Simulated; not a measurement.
All-electron atom: Ir I in [Xe] 4f14 5d7 6s2. Method: scalar-relativistic Kohn-Sham, Wu-Cohen GGA, spin-polarised, spherical densities, point nucleus; open shells are filled with parallel spins first (spin-orbit coupling, left out, can overturn this in heavy ions); computed with a radial shooting solver on a logarithmic mesh with Libxc functionals.

Unscreened Slater integrals over Kohn-Sham orbitals (cm^-1). They are taken over the spin-up orbitals.

\begin{tabular}{lr}
integral & value \\ \hline
F0(6s,6s) & 70084 \\
F0(6s,5d) & 82860 \\
G2(6s,5d) & 21436 \\
F0(6s,5p) & 88091 \\
G1(6s,5p) & 6122.7 \\
F0(5d,5d) & 117430 \\
F2(5d,5d) & 59573 \\
F4(5d,5d) & 38959 \\
F0(5d,5p) & 137720 \\
F2(5d,5p) & 65808 \\
G1(5d,5p) & 77719 \\
G3(5d,5p) & 47828 \\
F0(5p,5p) & 174000 \\
F2(5p,5p) & 93695 \\
\end{tabular}

Derived for the open shells (J is the average intra-shell exchange parameter used in DFT+U). 5d: Racah B = F2/49 - 5 F4/441 = 774.1 cm^-1, C = 35 F4/441 = 3092 cm^-1, C/B = 3.99, F4/F2 = 0.654, J = (F2 + F4)/14 = 7038 cm^-1.

Run time: the calculation behind this needed 0.34 s of wall time on one thread (processor not recorded).
